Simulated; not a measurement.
One start relaxed at several levels (unnamed code in def2-TZVP with def2 ECPs; the program runs unrestricted): Ru(O)4, multiplicity 5.

```xyz
5

Ru    -0.0081    -0.0083    -0.0050
O      1.1187     0.6325    -0.9526
O      0.7097    -0.8342     1.1792
O     -0.9115    -0.9982    -0.8612
O     -0.9088     1.2082     0.6396
```
Charge 0, spin multiplicity 5.

Bonds are judged by distance (1.2 times the sum of covalent radii, 1.32 for bridging hydrogen, 1.5 where pieces are held stiffly; atoms across a flat four-ring of two O, N, S or halogen bridges, and doubly bridged s-block atoms, are not joined).

The multiplicity alone is fixed; the levels may sit in different spatial states.

```csv
level,first stationary point,lowering from it (kcal/mol),final structure,point group,O–Ru bonds (Å),lowest mode (cm⁻¹),"rough cost (core-s, shared machine)"
PBE,minimum,0.0,"same bonds, four-coordinate with largest angles of 127° and 120°",Cs,1.686 to 1.854,146,100
r2SCAN,minimum,0.0,"same bonds, four-coordinate with largest angles of 123° and 119°",Cs,1.670 to 1.818,193,300
B3LYP (VWN5),minimum,0.0,"same bonds, four-coordinate with largest angles of 122° and 119°",Cs,1.669 to 1.819,189,200
PBE0,minimum,0.0,"same bonds, four-coordinate with largest angles of 121° and 119°",Cs,1.653 to 1.806,190,200
```

Spin–orbit coupling is left out, which matters for heavy atoms.
PBE: At this level the state lies 95.1 kcal/mol above the end found at multiplicity 1.
PBE: At the end point <S²> = 6.01.
r2SCAN: At this level the state lies 84.4 kcal/mol above the end found at multiplicity 1.
r2SCAN, B3LYP (VWN5), PBE0: At the end point <S²> = 6.03.
B3LYP (VWN5): At this level the state lies 71.5 kcal/mol above the end found at multiplicity 1.
PBE0: At this level the state lies 70.7 kcal/mol above the end found at multiplicity 1.
